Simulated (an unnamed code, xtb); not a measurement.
One start relaxed at several levels (xtb for GFN2-xTB, else the unnamed code in def2-TZVP with def2 ECPs; the unnamed code runs restricted): Mo(O)2(OH)2 (intended: SMILES [O]=[Mo](=[O])([OH])[OH]), positions of Mo1 and O3 exchanged.

```xyz
7

Mo     1.0508     1.5921    -0.1251
O     -1.0925     0.6104    -1.4276
O     -0.0029     0.3360    -0.2290
O      0.8939    -1.1341    -0.6028
H      1.4019    -1.8407    -1.0166
O     -0.8587     0.1740     1.3013
H     -1.3924     0.2625     2.0997
```
Charge 0, spin multiplicity 1.

Bonds are judged by distance (1.2 times the sum of covalent radii, 1.32 for bridging hydrogen, 1.5 where pieces are held stiffly; atoms across a flat four-ring of two O, N, S or halogen bridges, and doubly bridged s-block atoms, are not joined).

```tsv
level	first stationary point	lowering from it (kcal/mol)	final structure	point group	Mo–O bonds (Å)	O–O bonds (Å)	O–H bonds (Å)	lowest mode (cm⁻¹)	rough cost (core-s, shared machine)
GFN2-xTB	minimum	0.0	lost Mo–O, O–H; formed Mo–H, O–O (bonds: 1 H–Mo, 1 H–O, 3 Mo–O, 1 O–O)	C1	1.635 to 1.761	1.275	0.965	123	-
PBE	minimum	0.0	same bonds	Cs	1.701 to 1.893	-	0.972	200	300
B3LYP (VWN5)	minimum	0.0	formed O–O (bonds: 2 H–O, 4 Mo–O, 1 O–O)	C2v	1.844 to 1.893	1.451	0.963	148	400
```

GFN2-xTB: Another start of this set ends 48.7 kcal/mol lower at this level (the intended structure, SMILES [O]=[Mo](=[O])([OH])[OH]; C2v).
PBE: Another start of this set ends 0.54 kcal/mol lower at this level (same bonds; that end against this one: another conformation or arrangement; C2).
B3LYP (VWN5): Another start of this set ends 111.6 kcal/mol lower at this level (the intended structure, SMILES [O]=[Mo](=[O])([OH])[OH]; C2).
